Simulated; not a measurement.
Reactions of C$_{2}$H$_{2}$ClFSi, SMILES `C#C[SiH](F)Cl`.

Calculated with an electronic-structure code (gas phase, PBE0-D4/def2-TZVP geometries, no zero-point term in ΔE). CCSD(T)/CBS is the MP2 limit (def2-TZVPP, def2-QZVPP) plus CCSD(T) − MP2 in def2-TZVPP, frozen cores. This one scheme is used for every species. Functionals use def2-TZVPP. For Ge outer-core shells are correlated without core-valence functions, which leaves a few kJ/mol of doubt a bond. Scalar relativity is left out up to krypton. One conformer a species, not always the lowest. Close contacts that the SMILES don't draw, and that count in the energies: S···B 2.11 Å in `BCS[SiH](F)Cl`.

```json
{"reaction": "`C#C[SiH](F)Cl` + CH₃OH → `C#C[SiH](Cl)OC` + H–F", "B2PLYP (eV)": "0.36", "ωB97X-V (eV)": "0.33", "CCSD/CBS(def2) (eV)": "0.31", "CCSD(T)/CBS(def2) (eV)": "0.29"}
{"reaction": "`C#C[SiH](F)Cl` + `C[SiH](S)Cl` → `C[Si@@H](Cl)S[Si@@H](F)Cl` + acetylene", "B2PLYP (eV)": "-0.24", "ωB97X-V (eV)": "-0.34", "CCSD/CBS(def2) (eV)": "-0.31", "CCSD(T)/CBS(def2) (eV)": "-0.33"}
{"reaction": "`C#C[SiH](F)Cl` + HCl → `C#C[SiH](Cl)Cl` + H–F", "B2PLYP (eV)": "0.53", "ωB97X-V (eV)": "0.49", "CCSD/CBS(def2) (eV)": "0.48", "CCSD(T)/CBS(def2) (eV)": "0.45"}
{"reaction": "`C#C[SiH](F)Cl` + `C[SiH2]F` → `C#CC[SiH2]F` + `F[SiH2]Cl`", "B2PLYP (eV)": "0.66", "ωB97X-V (eV)": "0.62", "CCSD/CBS(def2) (eV)": "0.67", "CCSD(T)/CBS(def2) (eV)": "0.68"}
{"reaction": "`C#C[SiH](F)Cl` + fluoromethane → `C#C[SiH](F)CF` + HCl", "B2PLYP (eV)": "1.27", "ωB97X-V (eV)": "1.23", "CCSD/CBS(def2) (eV)": "1.26", "CCSD(T)/CBS(def2) (eV)": "1.26"}
{"reaction": "`C#C[SiH](F)Cl` + `BCS` → `BCS[SiH](F)Cl` + acetylene", "B2PLYP (eV)": "-0.44", "ωB97X-V (eV)": "-0.50", "CCSD/CBS(def2) (eV)": "-0.46", "CCSD(T)/CBS(def2) (eV)": "-0.56"}
{"reaction": "`C#C[SiH](F)Cl` + H₂O → `C#C[SiH](O)F` + HCl", "B2PLYP (eV)": "-0.16", "ωB97X-V (eV)": "-0.14", "CCSD/CBS(def2) (eV)": "-0.13", "CCSD(T)/CBS(def2) (eV)": "-0.11"}
{"reaction": "`C#C[SiH](F)Cl` + CH₄ → `C#C[SiH](C)Cl` + H–F", "B2PLYP (eV)": "1.51", "ωB97X-V (eV)": "1.44", "CCSD/CBS(def2) (eV)": "1.43", "CCSD(T)/CBS(def2) (eV)": "1.40"}
{"reaction": "`C#C[SiH](F)Cl` + `[SiH3][SiH2][SiH2][GeH3]` → `F[SiH](Cl)[SiH2][SiH3]` + `C#C[SiH2][GeH3]`", "B2PLYP (eV)": "0.17", "ωB97X-V (eV)": "0.17", "CCSD/CBS(def2) (eV)": "0.20", "CCSD(T)/CBS(def2) (eV)": "0.21"}
{"reaction": "`C#C[SiH](F)Cl` → `C#CF` + `[SiH]Cl`", "B2PLYP (eV)": "5.25", "ωB97X-V (eV)": "5.29", "CCSD/CBS(def2) (eV)": "5.39", "CCSD(T)/CBS(def2) (eV)": "5.40"}
```

Largest T1 diagnostic: 0.013, for `[SiH]Cl`.

Wall times of runs on species here (2 to 14 atoms): PBE0-D4/def2-TZVPP single point (25 runs), 0.15 to 14 s each on 2 to 8 threads, plus one NVIDIA H100 GPU for 2 of the runs; CCSD(T)/def2-TZVPP single point (25 runs), 0.25 s to 6.4 min each on 2 to 8 threads, plus one NVIDIA H100 GPU for 3 of the runs; PBE0-D4/def2-TZVP relaxation (25 runs), 0.65 to 80 s each on 2 to 8 threads, plus one NVIDIA H100 GPU for 2 of the runs; PBE0-D4/def2-TZVP vibrational analysis (23 runs), 0.8 s to 4.8 min each on 2 to 8 threads. They ran on various AMD EPYC, Arm Neoverse and Intel Xeon processors (where recorded). Some hosts and some GPUs were shared, so the times are rough. The program was a development build.
